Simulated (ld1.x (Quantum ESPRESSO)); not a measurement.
# americium PAW: all-electron and pseudo phase curves

ld1.x (Quantum ESPRESSO) 7.5 input, shortened:

```
&input
   title='Am', zed=95., rel=2, dft='PBE', iswitch=3,
   config='[Rn] 5f7 6d0 7s2 7p0', rel_dist='average'
 /
 &inputp
   pseudotype=3, lpaw=.true., tm=.true., lloc=-1, rcloc=2.85,
   nlcc=.false.,
   which_augfun='BESSEL', rmatch_augfun=0.80
 /
8
6S  1  0   2.00   0.00  1.75  1.85  0.0
7S  2  0   2.00   0.00  1.75  1.85  0.0
6P  2  1   6.00   0.00  2.90  3.40  0.0
7P  3  1   0.00   0.00  2.90  3.40  0.0
5D  3  2  10.00   0.00  1.45  1.55  0.0
6D  4  2   0.00   0.00  1.45  1.55  0.0
5F  4  3   7.00   0.00  0.95  1.05  0.0
5F  4  3   0.00   2.05  0.95  1.05  0.0
 &test
   configts(1)='5d10 5f7 6s2 6p6 6d0 7s2 7p0'
 /
```

Open shells are filled in proportion to 2j + 1 (rel_dist='average').

The phase is arctan(r·u′/u) with u = r·R(r), unwrapped; energies in Ry, scanned from -10 to 5 Ry. A pole is an energy at which the radial function vanishes at the test radius. The pseudo phase is shifted by a multiple of π to meet the all-electron one at the reference energy, and phase errors are pseudo minus all-electron; the curves can meet again beyond the range given. Levels narrower than the energy grid can be missing from the lists of poles.

Task: For each channel, where are the poles, and over which energies does the pseudopotential scatter like the atom?

Result:

```tsv
channel	radius (bohr)	reference energy (Ry)	poles, all-electron	poles, pseudo	unbroken range about the reference energy with phases within 0.05 rad	phase error 1 Ry above the reference energy (rad)
s	3.68	-0.29	-3.68, 0.86	-3.68, 0.86	below 2.8	+0.000
p1/2	3.68	-0.10	-2.25, 1.61	-2.25, 1.33, 4.73	below 1.3	-0.031
p3/2	3.68	-0.06	-1.44, 2.22	-1.43, -0.37, 1.29	-0.3 to 0.1	-0.272
d3/2	3.68	-0.11	0.33, 3.86	0.34, 4.21	below 1.4	+0.008
d5/2	3.68	-0.08	0.43, 4.02	0.43, 4.37	below 1.5	+0.006
f5/2	3.68	-0.23	-0.20, 2.51	-0.20, 2.51	below 4.2	+0.001
f7/2	3.68	-0.14	-0.10, 2.56	-0.10, 2.56	below 4.2	+0.001
```

The ghost test of this file was not conclusive.

Phases in the p1/2 channel:

```
E (Ry)  all-electron  pseudo
-10.00         1.483   1.483
 -9.52         1.481   1.481
 -9.04         1.478   1.478
 -8.56         1.476   1.475
 -8.08         1.472   1.472
 -7.60         1.469   1.469
 -7.12         1.466   1.466
 -6.64         1.462   1.462
 -6.16         1.457   1.457
 -5.68         1.452   1.452
 -5.20         1.446   1.446
 -4.72         1.439   1.439
 -4.24         1.431   1.430
 -3.76         1.420   1.420
 -3.28         1.407   1.406
 -2.80         1.386   1.385
 -2.32         1.137   1.134
 -1.84        -1.774  -1.775
 -1.36        -1.824  -1.826
 -0.88        -1.904  -1.906
 -0.40        -2.095  -2.097
  0.08        -2.991  -2.995
  0.56        -4.315  -4.340
  1.04        -4.591  -4.627
  1.52        -4.698  -4.761
  2.00        -4.767  -4.924
  2.48        -4.834  -5.822
  2.96        -4.931  -7.532
  3.44        -5.171  -7.723
  3.92        -6.492  -7.793
  4.40        -7.494  -7.833
  4.88        -7.682  -7.863
```

The run behind this took 4.3 s of wall time on one thread (processor not recorded).
